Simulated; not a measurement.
`B[O][AlH][CH2]S` + `CO[SiH2][AlH2]` → `BCO[SiH2][AlH2]` + `[OH][AlH][CH2]S`  (formal exchange of groups at a B–O bond)

Gas-phase electronic energies from the program, PBE0-D4/def2-TZVP geometries. CCSD(T)/CBS is the MP2 limit (def2-TZVPP, def2-QZVPP) plus CCSD(T) − MP2 in def2-TZVPP, frozen cores. DFT in def2-TZVPP. One conformer a species, not always the lowest.

| level | ΔE (kJ/mol) |
| --- | --- |
| r2SCAN-D4 | 143.2 |
| PBE0-D4 | 140.8 |
| ωB97X-V | 144.3 |
| MP2/def2-TZVPP | 148.4 |

Question: What does CCSD(T)/CBS give? (An estimate is asked.)

Answer: Computed: +145.1 kJ/mol. The listed levels differ from it by -1.9, -4.3, -0.8, 3.3 kJ/mol.

Largest T1 diagnostic among the species: 0.013.

The D4 term adds −3.1 kJ/mol with B3LYP and −1.6 kJ/mol with PBE0; it sums over pairs of atoms, weighted by their polarisabilities, and B3LYP, whose exchange is more repulsive, gets the larger term. From PBE to PBE0 (25 % exact exchange), in def2-TZVPP and without D4, ΔE moves by +3.3 kJ/mol. In def2-TZVPP, CCSD(T) changes the Hartree–Fock value by −17.2 kJ/mol (the triples alone add −1.8 kJ/mol) and MP2 changes it by −16.5 kJ/mol.

B3LYP here is the variant with VWN-RPA as its local correlation; programs differ in this.

CCSD(T)/CBS has its own doubt, a few kJ/mol and more with outer-core shells, so smaller differences from it don't rank the levels.

Wall-clock times of runs on species here (9 to 13 atoms): PBE0-D4/def2-TZVPP single point (4 runs), 2.8 to 4.8 s each on 2 to 4 threads; PBE0-D4/def2-TZVP vibrational analysis (2 runs), 2.5 to 3.5 min each on 2 threads. They ran on Arm Neoverse V1 or Arm Neoverse V2. The hosts were shared, so the times are rough. The program was a development build.
